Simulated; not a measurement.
Harmonic frequencies (cm⁻¹) at PBE0-D4/def2-TZVP from the program: 65, 132, 156, 191, 212, 231, 267, 290, 340, 381, 394, 484, 662, 700, 804, 848, 900, 952, 976, 996, 1053, 1259, 1273, 1406, 1439, 1497, 1499, 1578, 3041, 3050, 3084, 3118, 3128, 3612, 3709, 3931.

Each molecule was computed in one conformer, which needn't be the lowest.

Question: Which molecule is it?
A. `CC[Si](N)(O)Cl`
B. `C[Si](O)(O)Br`
C. `CO[SiH2][SiH3]`
D. `CN[SiH2]F`

Answer: A.

Wall times of runs on species here: PBE0-D4/def2-TZVP vibrational analysis (4 runs), 87 s to 3.2 min each. They ran on 2 to 4 threads of AMD EPYC 7R13 (where recorded), plus one NVIDIA H100 GPU for 2 of the runs. Some shared hosts and GPUs; development build.
